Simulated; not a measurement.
Results of a calculation; reference values are marked as such.
Rf II, 103 electrons, occupied as [Rn] 5f14 6d1 7s2 (the NIST ground configuration).

Level of theory: scalar-relativistic Kohn-Sham, PBEsol, spin-unpolarised, spherical densities, finite nucleus; Fermi nuclear charge, rms radius 5.95 fm (estimated from 0.836 A^(1/3) + 0.57 fm) (a radial shooting solver on a logarithmic mesh with Libxc functionals).

Energy parts (hartree):
part                       energy
total                 -38451.9631
kinetic                48084.6711
electron-nucleus      -99952.5041
Hartree                13999.5986
exchange-correlation    -583.7287

Orbitals (lengths in bohr, moments of r in powers of bohr; r(max) is where P^2 peaks):
| orbital | occ. | eigenvalue (hartree) | r(max) |
|---|---|---|---|
| 1s | 2 | -5791.874 | 0.006355 |
| 2s | 2 | -1138.430 | 0.03948 |
| 2p | 6 | -897.3209 | 0.03521 |
| 3s | 2 | -298.5490 | 0.1130 |
| 3p | 6 | -233.3912 | 0.1191 |
| 3d | 10 | -187.3325 | 0.09804 |
| 4s | 2 | -81.56479 | 0.2503 |
| 4p | 6 | -60.39890 | 0.2740 |
| 4d | 10 | -42.84788 | 0.2764 |
| 4f | 14 | -25.55964 | 0.2349 |
| 5s | 2 | -19.55308 | 0.5050 |
| 5p | 6 | -12.67046 | 0.5694 |
| 5d | 10 | -6.53575 | 0.6318 |
| 5f | 14 | -0.95322 | 0.7417 |
| 6s | 2 | -3.14920 | 1.046 |
| 6p | 6 | -1.53677 | 1.280 |
| 6d | 1 | -0.34741 | 1.877 |
| 7s | 2 | -0.46014 | 2.647 |

The highest occupied level is 6d at -9.453 eV. The electron density at the nucleus is 1.948e+07 e/bohr^3 (large components only). The density falls to 0.001 e/bohr^3 at r = 4.55 bohr. Summed over all electrons, <r^2> = 71.31 bohr^2, which gives a Langevin (diamagnetic) susceptibility term of -56.5 x 10^-6 cm^3/mol.

The run behind this needed 0.26 s of wall time on one thread (processor not recorded).
